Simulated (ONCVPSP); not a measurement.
**Pseudopotential generation for iridium: ONCV, PBEsol, scalar-relativistic.**

ONCVPSP 4.0.1 input, shortened (lines: element, Z, core and valence counts, functional; n l f; lmax; l rc ep ncon nbas qcut; lloc lpopt rc5 dvloc0; l nproj debl; icmod fcfact rcfact), PBEsol, scalar-relativistic:

```
  Ir 77.00   10    4  -116133      upf
    1    0    2.00
    2    0    2.00
    2    1    6.00
    3    0    2.00
    3    1    6.00
    3    2   10.00
    4    0    2.00
    4    1    6.00
    4    2   10.00
    4    3   14.00
    5    0    2.00
    5    1    6.00
    5    2    7.00
    6    0    2.00
    2
    0    1.30    0.00    5    9    8.10
    1    1.10    0.00    4    7    9.00
    2    1.10    0.00    3    6    8.60
    2    5    1.10    0.00
    0    2    0.60
    1    1    2.10
    2    0    2.50
    3    4.25    1.60
```

All-electron outer shells of the reference configuration (PBEsol, scalar-relativistic, ld1.x):

```
shell  level (eV)  outermost node (bohr)  outermost maximum (bohr)
   5s      -98.04                   0.50                      0.89
   4f      -62.24                      –                      0.39
   5p      -54.72                   0.54                      1.01
   5d       -7.18                   0.59                      1.31
   6s       -6.37                   1.17                      2.38
```

(1) Does this generation succeed?

Results:

(1) No. ONCVPSP 4.0.1 stopped with "ERROR pspot: first pseudo wave function has node, program will stop": the optimised pseudo-wave of the first projector has a node, so the radial equation cannot be inverted for a potential. It happened in the s channel.

Timing: the ONCVPSP run behind this lasted 0.18 s of wall time on one thread (processor not recorded).
